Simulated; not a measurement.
The numbers below are computed, except where a source is named.
Question: Valence configurations of Cf IV (all share [Rn]). Level of theory: scalar-relativistic Kohn-Sham, PBE, spin-unpolarised, spherical densities, point nucleus (a radial shooting solver on a logarithmic mesh with Libxc functionals). Order these by energy: 5f8 6d1; 5f6 6d2 7s1; 5f8.5 6d0.5; 5f7 7s2; 5f7 6d2; 5f6 6d2 7p1; 5f8 7p1; 5f8 7s1; 5f7 7p2; 5f9.

Answer: From the lowest, in eV above it: 5f9 0.000; 5f8.5 6d0.5 5.133; 5f8 6d1 11.000; 5f8 7s1 11.179; 5f8 7p1 18.651; 5f7 6d2 25.040; 5f7 7s2 27.152; 5f7 7p2 43.402; 5f6 6d2 7s1 43.860; 5f6 6d2 7p1 52.024. NIST lists [Rn] 5f9 as the ground configuration; this level of theory agrees among the configurations tried. The energies are those of spherical spin-averaged densities, not of single terms.

Cost: 10 timed runs behind this took 0.2 to 0.23 s of wall time each (median 0.21 s), on one thread (processor not recorded).
